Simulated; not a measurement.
A set of 12 reactions (ligand exchange), with CCSD(T)/CBS values in kJ/mol:

```tsv
reaction	ΔE
`C[S][Sn][NH2]` + `[SiH3]N[SiH3]` → `[NH2][Sn][N]([SiH3])[SiH3]` + CH₃SH	33.2
`C[CH2][Mg][O]C` + H–F → `C[O][Mg][F]` + `CC`	-203.6
`N#C[Si](F)(F)F` + H₂S → `F[Si](F)(F)S` + `C#N`	-33.1
`BC([SiH3])[SiH2]Cl` + `COC(O)S` → `BSC(O)OC` + `[SiH3]C[SiH2]Cl`	-79.8
`O=C([SeH])O[SiH3]` + `[OH][Sc]([Cl])[Cl]` → `[SiH3][O][Sc]([Cl])[Cl]` + `O=C(O)[SeH]`	-29.3
`[NH2][AlH][AlH2]` + H₂Se → `[NH2][AlH][SeH]` + `[AlH3]`	-120.6
`[CH3][GeH2][SH]` + `C[SiH2]O` → `C[SiH2][O][GeH2][CH3]` + H₂S	1.9
`[CH3][GeH2][CH2]S` + `BO` → `B[O][GeH2][CH3]` + CH₃SH	-41.0
`O[SiH](O)C[SiH2]F` + `NCF` → `FCN[SiH2]F` + `C[SiH](O)O`	-42.5
`[CH3][SnH2][CH]=O` + `C=N` → `C=[N][SnH2][CH3]` + `C=O`	-20.9
`[Cl][SnH2][Si](Cl)(Cl)Cl` + `OB(O)O` → `OB(O)O[Si](Cl)(Cl)Cl` + `[Cl][SnH3]`	-80.1
`O[SiH2][O][GeH2][OH]` + `S[SiH](Cl)Cl` → `O[SiH2]S[SiH](Cl)Cl` + `[OH][GeH2][OH]`	49.4
```

Gas-phase electronic energies from the program, PBE0-D4/def2-TZVP geometries. CCSD(T)/CBS is the MP2 limit (def2-TZVPP, def2-QZVPP) plus CCSD(T) − MP2 in def2-TZVPP, frozen cores. This one scheme is used for every species. DFT in def2-TZVPP. Elements past krypton have def2 core potentials. For Ge, Mg, Sc, Se, Sn outer-core shells are correlated without core-valence functions, which leaves a few kJ/mol of doubt a bond. Scalar relativity is left out up to krypton. Each species was taken in one conformer, which may not be the lowest.

Give the mean, mean absolute and largest difference (level minus CCSD(T)/CBS, kJ/mol) for: r2SCAN-D4, ωB97X-V, B2PLYP, PBE, HF/def2-TZVPP, MP2/def2-TZVPP, SCS-MP2/def2-TZVPP, CCSD/def2-TZVPP, CCSD(T)/def2-TZVPP, HF/def2-QZVPP, SCS-MP2/def2-QZVPP, HF/CBS(def2), MP2/CBS(def2), CCSD/CBS(def2). (An estimate is asked.)

Computed: 
| level | mean | mean absolute | largest |
| --- | --- | --- | --- |
| r2SCAN-D4 | -1.2 | 4.9 | -11.8 |
| ωB97X-V | -1.1 | 3.6 | -10.7 |
| B2PLYP | -1.5 | 4.8 | -11.3 |
| PBE | 4.7 | 9.2 | 19.0 |
| HF/def2-TZVPP | -5.4 | 14.1 | -31.1 |
| MP2/def2-TZVPP | -2.2 | 3.0 | -10.4 |
| SCS-MP2/def2-TZVPP | -2.8 | 5.3 | -10.9 |
| CCSD/def2-TZVPP | -0.5 | 4.2 | -12.5 |
| CCSD(T)/def2-TZVPP | -0.2 | 2.9 | -9.1 |
| HF/def2-QZVPP | -6.3 | 15.4 | -32.8 |
| SCS-MP2/def2-QZVPP | -3.1 | 4.8 | -10.4 |
| HF/CBS(def2) | -6.5 | 15.6 | -33.1 |
| MP2/CBS(def2) | -2.0 | 3.6 | -14.8 |
| CCSD/CBS(def2) | -0.3 | 2.0 | 5.2 |

The largest T1 diagnostic in the set is 0.016, for `C[S][Sn][NH2]` (customary mark 0.02).

CCSD(T)/CBS is a level of theory with its own doubt, and the functionals carry their triple-zeta basis error, so these figures describe this set and don't rank the functionals.

Wall times of runs on species here (2 to 15 atoms): PBE0-D4/def2-TZVPP single point (46 runs), 0.15 to 16 s each on 2 to 4 threads, plus one NVIDIA H100 GPU for 7 of the runs; wB97X-V/def2-TZVPP single point (46 runs), 0.4 to 18 s each on 2 to 4 threads, plus one NVIDIA H100 GPU for 7 of the runs; CCSD(T)/def2-TZVPP single point (46 runs), 0.25 s to 5.8 min each on 2 to 4 threads, plus one NVIDIA H100 GPU for 11 of the runs; PBE0-D4/def2-TZVP vibrational analysis (29 runs), 1.2 s to 3.5 min each on 2 to 4 threads. They ran on various AMD EPYC, Arm Neoverse and Intel Xeon processors (where recorded). Some hosts and some GPUs were shared, and the program was a development build.
